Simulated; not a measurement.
Polarisabilities and homonuclear dispersion coefficients (atomic units). Calculated with a radial shooting solver on a logarithmic mesh with Libxc functionals: scalar-relativistic Kohn-Sham, LDA (Slater exchange, Perdew-Wang correlation), spin-unpolarised, spherical densities, finite nucleus; Fermi nuclear charge, rms radius of each element as measured or else 0.836 A^(1/3) + 0.57 fm. Response by self-consistent Sternheimer equations with the Hartree and adiabatic LDA kernel, the relativistic mass of each level held fixed and spin-orbit coupling left out. For heavy and open-shell atoms this level of theory can miss by tens of per cent. "Uncoupled" leaves out the induced potential. Quadrupole and octupole values are given only where no p, d or f shell is open.

species      configuration  alpha1 (bohr^3)  alpha1, uncoupled  alpha2 (bohr^5)  alpha3 (bohr^7)     C6      C8  recommended alpha1
Cu           [Ar] 3d10 4s1            39.20              61.39            438.7             6532  250.8   12130        46.5 +/- 0.5
S             [Ne] 3s2 3p4            21.61              32.40                -                -  150.1       -        19.4 +/- 0.1
Pt       [Xe] 4f14 5d9 6s1            38.16              73.04                -                -  368.1       -            48 +/- 4
Xe                    [Xe]            28.73              47.46            228.8             3847  306.5   12740       27.32 +/- 0.2
I        [Kr] 4d10 5s2 5p5            34.19              55.34                -                -  371.9       -        32.9 +/- 1.3
Li                [He] 2s1            146.2              185.1             2096            64000   1185  108000  164.113 +/- 0.0005
Er2+             [Xe] 4f12            8.325              20.85                -                -  41.25       -                   -
Sg+      [Rn] 5f14 6d3 7s2            35.31              67.95                -                -  381.4       -                   -

Recommended values: Schwerdtfeger and Nagle, table of static dipole polarisabilities (2023 update), measured or computed.

Beside tabulated values, note that spin-unpolarised runs miss the spin-polarisation part of the exchange energy of open shells.

Timing: 8 timed runs behind this took 0.18 to 2.4 s of wall time each (median 1.3 s), on one thread (processor not recorded).
